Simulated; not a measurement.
# Ligand exchange: GeH3F + C2H3N → GeH3(NH2) + C2HF

Gas-phase species: GeH3F (fluorogermane) `[F][GeH3]`, singlet; C2H3N `C#CN`, singlet; GeH3(NH2), singlet; C2HF (fluoroacetylene) `C#CF`, singlet. The partners trade F for NH2: Ge–F and C–NH2 bonds give way to Ge–NH2 and C–F.

Shapes, held fixed at every level: PBE0-D4/def2-TZVP. Programs: an electronic-structure code. The zero-point and thermal change to 298 K, harmonic and unscaled (PBE0-D4/def2-TZVP), is -0.7 kJ/mol.

```
                level                   kind  ΔH(298 K) (kJ/mol)  less CCSD(T)/def2-TZVPP core time (sum over the molecules)
          HF/def2-SVP           Hartree–Fock              +150.0                    +16.5                                  –
     SPW92/def2-TZVPP                    LDA              +132.9                     -0.6                                5 s
    PBE-D4/def2-TZVPP                    GGA              +135.5                     +2.0                              9.7 s
  B3LYP-D4/def2-TZVPP          global hybrid              +141.8                     +8.3                               14 s
  BHLYP-D4/def2-TZVPP          global hybrid              +145.4                    +11.9                               16 s
r2SCAN0-D4/def2-TZVPP          global hybrid              +142.3                     +8.8                               19 s
    B2PLYP/def2-TZVPP          double hybrid              +142.1                     +8.6                               25 s
   CCSD(T)/def2-TZVPP  coupled cluster or CI              +133.5                      0.0                                  –
```

The highest level, CCSD(T)/def2-TZVPP, gives ΔH(298 K) = +133.5 kJ/mol; the levels span +132.9 to +150.0. The column of differences is taken from that level and isn't an error. No measured value is set beside it here. Relativity is left out for Ge. Outer-core shells of Ge are correlated, in sets that cover them unevenly. Core time is wall time times threads, on shared x86 and Arm servers, and rough.

Time and hardware: 36 timed runs behind this (inputs of 4 to 7 atoms) took 0.3 to 38 s of wall time each (median 1.9 s), on 2 threads of AMD EPYC 7R13 (where recorded). Of these: PBE-D4/def2-TZVPP single point (4 runs), 0.6 to 1.8 s each; CCSD(T)/def2-SVP single point (4 runs), 0.4 to 2 s each; BHLYP-D4/def2-TZVPP single point (4 runs), 0.65 to 4.2 s each; r2SCAN0-D4/def2-TZVPP single point (4 runs), 0.9 to 3.5 s each; CCSD(T)/def2-TZVPP single point (4 runs), 3.3 to 19 s each; PBE0-D4/def2-TZVP vibrational analysis (4 runs), 15 to 38 s each. Each time covers all that its run computed. Some hosts were shared, and the program was a development build.
